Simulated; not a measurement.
Values are calculated unless marked as measured or tabulated.
Task: These are the eigenvalues of the occupied orbitals of an atom or ion with whole-number occupations (eV). Code: a radial shooting solver on a logarithmic mesh with Libxc functionals. Model: Dirac Kohn-Sham, LDA (Slater exchange, Perdew-Wang correlation), spin-unpolarised, spherical densities, finite nucleus; Fermi nuclear charge, rms radius of each element as measured or else 0.836 A^(1/3) + 0.57 fm.

| orbital | eigenvalue |
|---|---|
| 1s1/2 | -115560.1 |
| 2s1/2 | -21585.52 |
| 2p1/2 | -20843.23 |
| 2p3/2 | -17020.52 |
| 3s1/2 | -5448.146 |
| 3p1/2 | -5104.476 |
| 3p3/2 | -4223.917 |
| 3d3/2 | -3668.620 |
| 3d5/2 | -3489.743 |
| 4s1/2 | -1386.584 |
| 4p1/2 | -1230.748 |
| 4p3/2 | -1000.929 |
| 4d3/2 | -749.6873 |
| 4d5/2 | -707.3907 |
| 4f5/2 | -376.9152 |
| 4f7/2 | -365.8957 |
| 5s1/2 | -307.8671 |
| 5p1/2 | -247.0731 |
| 5p3/2 | -192.3979 |
| 5d3/2 | -102.8964 |
| 5d5/2 | -94.8009 |
| 6s1/2 | -47.4211 |
| 6p1/2 | -29.8425 |
| 6p3/2 | -20.9340 |
| 7s1/2 | -4.3270 |
| 5f5/2 | -3.5299 |
| 6d3/2 | -2.6771 |

Which element is it, and in what charge state? The configuration may be excited. Open shells, if any, fill j = l - 1/2 first.

Result: Z = 92, uranium, charge 0: U in [Rn] 5f3 6d1 7s2. The list shows which subshells hold electrons but not how many an open one holds; the 1s level, -4246.8 hartree, gives Z - s = 92.2 by -(Z - s)^2/2, which with screening and relativity narrows Z to a few neighbours, and the depths of the outer levels then fix element, charge and occupations together.

Run time: the calculation behind this took 0.19 s of wall time on one thread (processor not recorded).
